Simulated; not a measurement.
Input (B3LYP/def2-TZVPD):

Input:
```yaml
crystal:
  periodic: [false, false, false]
  atoms:
    - {symbol: C, position_ang: [-1.65691817, -0.79636213, -0.38564540]}
    - {symbol: C, position_ang: [-0.52278099, 0.04773370, 0.19469952]}
    - {symbol: C, position_ang: [-0.46619912, 1.43026824, -0.45296424]}
    - {symbol: C, position_ang: [0.80136404, -0.68756656, 0.04906601]}
    - {symbol: O, position_ang: [1.82004174, 0.05445435, 0.71634923]}
    - {symbol: H, position_ang: [-2.61685148, -0.29235873, -0.26218020]}
    - {symbol: H, position_ang: [-1.72504826, -1.77093654, 0.10270601]}
    - {symbol: H, position_ang: [-1.50946393, -0.96629567, -1.45591552]}
    - {symbol: H, position_ang: [-0.69727634, 0.17533522, 1.26861938]}
    - {symbol: H, position_ang: [-0.31107238, 1.34253724, -1.53252840]}
    - {symbol: H, position_ang: [0.35026452, 2.02193010, -0.04104718]}
    - {symbol: H, position_ang: [-1.40035727, 1.97263530, -0.29401560]}
    - {symbol: H, position_ang: [0.71345967, -1.69213926, 0.48169695]}
    - {symbol: H, position_ang: [1.04011140, -0.80010022, -1.01781706]}
    - {symbol: H, position_ang: [2.66310579, -0.39068173, 0.58875250]}
basis:
  gaussian:
    orbitals: def2-TZVPD
hamiltonian:
  xc: {name: B3LYP}
magnetization: {spin_polarized: true, initial_magnetization: 2}
```

End of the output:

```
integrals: 0.20 GiB planned
1390 factors; their error is unknown
0.44 GiB of the device are held for the grids
1.58 GiB of device memory are held for the factors and their scratch space
mean field: 2.14 GiB planned
mean field evaluation 1: about -6338.6259 eV, gradient 5.6e1 eV
mean field evaluation 2: about -6307.0960 eV, gradient 9.1e1 eV
mean field evaluation 4: about -6354.4852 eV, gradient 7.4e0 eV
mean field evaluation 8: about -6354.7528 eV, gradient 3.6e-1 eV
mean field evaluation 16: about -6354.7113 eV, gradient 1.8e-3 eV
mean field evaluation 32: about -6354.6843 eV, gradient 2.4e0 eV
mean field -6354.71125706 eV, -233.5313313189 hartree, gradient 2.4e-5 eV, S^2 2.004167; 5 other end points of the search recorded, 0 dependent functions left out
reference -6354.71157629 eV, -233.5313430505 hartree; 22, 20 occupied and 256, 258 virtual orbitals, 1390 factors
Total energy: -6354.71157629 eV, -233.5313430505 hartree
```

This state (charge 0, triplet) is run at the relaxed geometry of the species with charge 0 and multiplicity 1, and is a spin state other than that species' own.
